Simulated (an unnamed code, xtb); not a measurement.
**Relaxing a trial structure of C2H5AlClF**

The starting geometry of this gas-phase singlet was built from a drawn formula by distance geometry and a force field; its bonds are those of `[CH3][Al]([Cl])[CH2]F`.

```xyz
10

C     0.1652    2.0105   -0.9107
C    -2.1680    2.2105    1.6276
Al   -1.2425    1.0972    0.2069
Cl   -1.8048   -0.9744   -0.0725
F    -2.7958    3.2788    1.0609
H     0.5247    1.2457   -1.6294
H     0.9750    2.2988   -0.2372
H    -0.2584    2.8348   -1.4597
H    -1.4102    2.5365    2.3905
H    -2.9453    1.5949    2.1579
```

**Question.** Where would you expect an optimisation with r2SCAN-D4/def2-SVP to take it?

**Answer.** It keeps its bonds, and is `[CH3][Al]([Cl])[CH2]F`.

The energy falls by 0.25 eV over 16 steps:

| step | E − E(last) (eV) |
| --- | --- |
| 1 | 0.255 |
| 3 | 0.047 |
| 4 | 0.038 |
| 6 | 0.023 |
| 8 | 0.010 |
| 9 | 0.006 |
| 11 | 0.002 |
| 13 | 0.000 |
| 14 | 0.000 |
| 16 | 0.000 |

Final geometry (Å):

```xyz
10

C     0.0325    1.9691   -1.0062
C    -2.1871    2.1466    1.6200
Al   -1.1322    1.1305    0.2947
Cl   -1.3448   -0.9763    0.3867
F    -1.9362    3.5157    1.4377
H     0.4657    1.2585   -1.7269
H     0.8661    2.4840   -0.4966
H    -0.5082    2.7486   -1.5701
H    -1.9377    1.8813    2.6667
H    -3.2782    1.9751    1.5283
```

From the same start GFN2-xTB ends elsewhere, differing in Al3–F5 (2.02 against 2.76 Å here).

The end wasn't checked by frequencies. Run with the unnamed code, 28 s on 2 threads of Intel(R) Xeon(R) Platinum 8488C (Sapphire Rapids) (shared host).
